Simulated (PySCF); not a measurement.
## CH7F2GeNSi

The system: CH7F2GeNSi, a small molecule; neutral, singlet. The structure, one conformer, was relaxed in the gas phase by PBE0-D3(BJ)/def2-SVP. No frequency run checks that it is a minimum.

SMILES: F[C](F)([GeH3])N[SiH3]

```xyz
13

C    -0.489    1.025    0.199
N     0.810    0.658    0.554
Si    1.748   -0.701   -0.026
Ge   -1.748   -0.450   -0.282
F    -1.046    1.735    1.225
F    -0.492    1.905   -0.862
H     1.333    1.456    0.914
H     2.037   -0.664   -1.493
H     3.030   -0.644    0.731
H     1.013   -1.964    0.272
H    -3.078    0.232   -0.618
H    -1.904   -1.410    0.905
H    -1.202   -1.196   -1.511
```
Atom numbers follow the order of the file, from 1.

Shieldings: GIAO PBE0/pcSseg-1. Shifts are against computed references at the same level: C TMS (σ 184.4 ppm), H TMS (σ 31.27 ppm), Si TMS (σ 352.0 ppm). Core levels by delta-SCF with SCAN, pcX-2 on the ionised atom and pcseg-1 elsewhere, spin-free X2C (2p3/2 is the spin-free 2p value less a third of a first-order spin-orbit splitting); from the vacuum level, for chosen atoms.

Give the shieldings and core levels atom by atom.


```csv
atoms,bonded to,σ (ppm),δ (ppm),core level (eV)
C1,2 F + 1 Ge + 1 N,56.5,128.0,1s 295.52
N2,1 C + 1 Si + 1 H,201.2,-,1s 405.29
Si3,1 N + 3 H,408.1,-56.1,2p3/2 107.57
Ge4,1 C + 3 H,1563.0,-,-
F5,1 C,249.9,-,1s 692.71
F6,1 C,233.6,-,1s 692.38
H7,1 N,29.50,1.76,-
H8 H9 H10,1 Si,26.52,4.75,-
H11 H12 H13,1 Ge,27.02,4.25,-
```

Values are those of this one static structure, with the three H of a rotating XH3 group averaged; atoms that internal rotation interchanges would show their mean in an NMR spectrum.

By CAM-B3LYP/def2-SVPD (TDDFT singlets, Tamm-Dancoff triplets, ionisation by delta-SCF), where does absorption start, and what does vertical ionisation take?

The lowest singlet lies at 6.89 eV (f 0.006), the strongest of the first 6 at 8.33 eV (f 0.050), the lowest triplet at 6.56 eV; vertical ionisation takes 10.21 eV.

Shieldings and excitations lack spin-orbit coupling, which matters at and next to atoms heavier than Zn.

The 3 runs behind this took 2.6 min in all, one thread each of Arm Neoverse V2 on a shared host, launched as `OMP_NUM_THREADS=1 python cluster_run.py task.json out`.
